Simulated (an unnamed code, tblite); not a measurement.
Cost and result up the ladder for ZnMe(vinyl) (C₃H₆Zn) (10 atoms). Charge 0, multiplicity 1. Geometry: PBE-D4/def2-SVP.

```tsv
atom	x (Å)	y (Å)	z (Å)
Zn1	-0.060	0.070	0.537
C2	0.668	1.121	2.000
H3	0.617	2.208	1.781
H4	1.731	0.867	2.192
H5	0.105	0.943	2.940
C6	-0.776	-0.970	-0.933
C7	-0.356	-0.873	-2.213
H8	-1.588	-1.702	-0.743
H9	0.446	-0.181	-2.529
H10	-0.788	-1.483	-3.030
```

The unnamed code on 4 threads of Arm Neoverse V1 on a shared host; xTB runs through tblite. Times are rough, summed over both states, and most runs start from the orbitals of an earlier one. PBE0-D4/def2-TZVP serves as the yardstick here, not as an exact answer. The other state is a triplet.

The xTB rows come from tblite.

xTB has no spin-polarisation term.

```tsv
level	functions	vertical triplet (eV)	difference from PBE0-D4/def2-TZVP (eV)
GFN2-xTB	22	4.42	0.50
r2SCAN-D4/def2-TZVP	177	3.79	-0.14
PBE-D4/def2-TZVP	177	4.10	0.17
GFN1-xTB	28	4.11	0.18
PBE0-D4/def2-TZVP (with forces)	177	3.92	0.00
```

Problem. Estimate how long each takes.

Solution. PBE-D4/def2-TZVP 4.7 s; PBE0-D4/def2-TZVP (with forces) 8.2 s; r2SCAN-D4/def2-TZVP 11 s. On shared hardware such times vary by a factor of up to 3.

Run times (inputs of 10 atoms) on Arm Neoverse V1: r2SCAN-D4/def2-TZVP single point in the unnamed code (2 runs), 3.4 to 7.5 s each on 4 threads. Each time covers all that its run computed. The machines were shared with other jobs. The unnamed code was a development build.
